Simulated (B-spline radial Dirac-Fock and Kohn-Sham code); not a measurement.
## Photoemission from Og at 6000 eV, detector at θ = 54.7°, φ = 180°

System: neutral oganesson, configuration [Rn] 5f14 6d10 7s2 7p6 (predicted ground configuration). These are calculated numbers from a radial B-spline solver; the model is Dirac-Hartree-Slater photoionisation with a Latter tail; cross sections with all multipoles, angular parameters from the dipole term and its interference with E2. Thresholds are orbital energies of the model. For linearly polarised light dσ/dΩ = σ/(4π) [1 + β P₂(cos θ) + (δ + γ cos²θ) sin θ cos φ], with θ from the polarisation vector and φ the angle between the beam and the projection of the electron momentum on the plane normal to the polarisation. The dipole factor is 1 + βP₂ and the non-dipole term is the rest of the bracket. Open shells are filled statistically over j.

```
subshell  threshold (eV)  σ (kb)     β      γ       δ  dipole factor  non-dipole term  dσ/dΩ (kb/sr)
      4s          3755.0    4.40  0.47   1.45   0.019          1.000           -0.410          0.207
   4p1/2          3503.4    3.42  1.01   1.84  -0.077          1.001           -0.438          0.153
   4p3/2          2441.7    20.3  1.12   0.25  -0.011          1.001           -0.058           1.52
   4d3/2          2031.9    25.7  1.06  -0.09   0.034          1.001           -0.004           2.04
   4d5/2          1871.0    34.5  1.37  -0.01   0.027          1.001           -0.021           2.69
   4f5/2          1334.6    19.3  1.10   0.61   0.163          1.001           -0.299           1.08
   4f7/2          1286.1    23.1  1.07   0.67   0.165          1.001           -0.318           1.25
      5s          1046.9    1.60  0.70   1.27  -0.003          1.001           -0.344         0.0837
   5p1/2           927.8    1.42  1.43   1.02  -0.094          1.001           -0.201         0.0905
   5p3/2           610.0    6.25  1.30   0.11  -0.017          1.001           -0.016          0.490
   5d3/2           431.2    6.63  1.23  -0.01   0.044          1.001           -0.033          0.511
   5d5/2           387.9    8.76  1.45   0.13   0.031          1.001           -0.060          0.656
   5f5/2           172.1    3.97  1.15   0.72   0.153          1.001           -0.321          0.215
   5f7/2           161.8    4.73  1.10   0.78   0.155          1.001           -0.339          0.249
      6s           229.4   0.468  0.77   1.19  -0.006          1.001           -0.321         0.0253
   6p1/2           181.9   0.399  1.50   0.83  -0.085          1.001           -0.157         0.0268
   6p3/2           104.3    1.46  1.34   0.08  -0.016          1.001           -0.010          0.115
   6d3/2           45.33    1.16  1.27   0.01   0.046          1.001           -0.040         0.0888
   6d5/2           37.85    1.47  1.47   0.16   0.031          1.001           -0.068          0.109
      7s           30.85  0.0893  0.79   1.18  -0.007          1.001           -0.315        0.00487
   7p1/2           17.89  0.0620  1.52   0.79  -0.083          1.001           -0.149        0.00420
   7p3/2            7.63   0.156  1.35   0.08  -0.016          1.001           -0.009         0.0123
```
